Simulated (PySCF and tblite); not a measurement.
Results of a calculation; reference values are marked as such.
System: C7H6S, numbered as in [S:1]=[CH:2][c:3]1[cH:4][cH:5][cH:6][cH:7][cH:8]1.

For the rotation about the C3–C2 bond (torsion C4–C3–C2–S1 from 0° to 180°, rising): electronic barrier 9.10 kcal/mol, zero-point change -0.47 kcal/mol, thermal and entropy terms at 400 K a further 0.52 kcal/mol (symmetry numbers apart). The minimum is Cs, the saddle Cs. Level: PBE0/pcSseg-1 + D3(BJ) on GFN2-xTB stationary points, with GFN2-xTB thermal terms. Rate constants are transition-state-theory values, counting equivalent paths, without tunnelling. Programs: tblite and PySCF.

**Question.** How many equivalent paths lead out of the minimum?

**Answer.** 2: the symmetry number of the minimum is 1, that of the saddle displaced along its mode 1, and the displaced saddle is chiral while the minimum is not, which doubles the count.

**Question.** Work out the rate at 400 K.

**Answer.** ΔG‡ = 9.15 kcal/mol; k_B T/h = 8.3×10¹² s⁻¹; exp(−ΔG‡/RT) = 1×10⁻⁵; times 2 gives k = 1.7×10⁸ s⁻¹. Wigner's tunnelling factor for the 127i cm⁻¹ mode would be 1.01.

Run time: the run behind this (14 atoms in its input) needed 80 s of wall time on one thread of Intel Xeon Platinum 8259CL, with a peak memory of 0.87 GiB. The host was shared, so the time is rough.
